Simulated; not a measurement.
Reactions of FH2IOSi, SMILES `O[SiH](F)I`.

Computed with an electronic-structure code on PBE0-D4/def2-TZVP structures; ΔE is electronic, products minus reactants. CCSD(T)/CBS is the MP2 limit (def2-TZVPP, def2-QZVPP) plus CCSD(T) − MP2 in def2-TZVPP, frozen cores. This one scheme is used for every species. Elements past krypton have def2 core potentials. For Ge, I, Se outer-core shells are correlated without core-valence functions, which leaves a few kJ/mol of doubt a bond. Scalar relativity is left out up to krypton. One conformer a species, not always the lowest.

| reaction | CCSD/CBS(def2) (kJ/mol) | MP2/CBS(def2) (kJ/mol) |
| --- | --- | --- |
| `O[SiH](F)I` + `CBC=[Se]` → `CB[SiH](O)I` + `FC=[Se]` | 251 | 259 |
| `O[SiH](F)I` + `C[N]([GeH3])[SiH2]O` → `CN([SiH2]O)[SiH](O)F` + `[GeH3][I]` | -67 | -61 |
| `O[SiH](F)I` + H–F → `O[SiH](F)F` + HI | -75 | -61 |
| `O[SiH](F)I` + `C=[CH][Al]([F])[SiH3]` → `C=C[SiH](O)I` + `[F][Al]([F])[SiH3]` | -41 | -45 |
| `O[SiH](F)I` + `C[SiH2]O` → `O[SiH2]C[SiH](O)F` + HI | 59 | 67 |
| `O[SiH](F)I` + H₂Se → `O[SiH](F)[SeH]` + HI | 22 | 26 |
| `O[SiH](F)I` + `N[SiH2]F` → `O[SiH](F)N[SiH2]F` + HI | 9 | 19 |
| `O[SiH](F)I` + `CN[SiH2]O` → `CN([SiH2]O)[SiH](O)F` + HI | 9 | 16 |

Question: Give the CCSD(T)/CBS values in the same order. (Best estimate.)

Answer: the program gave: 249, -64, -71, -41, 58, 21, 11, 8 kJ/mol.

Largest T1 diagnostic: 0.018, for `CBC=[Se]`.

Wall times of runs on species here (2 to 15 atoms): PBE0-D4/def2-TZVPP single point (20 runs), 0.15 to 7.5 s each on 2 to 4 threads, plus one NVIDIA H100 GPU for 4 of the runs; PBE0-D4/def2-TZVP vibrational analysis (14 runs), 1.2 s to 3.2 min each on 2 to 4 threads. They ran on various AMD EPYC, Arm Neoverse and Intel Xeon processors (where recorded). Some hosts and some GPUs were shared, so the times are rough. The program was a development build.
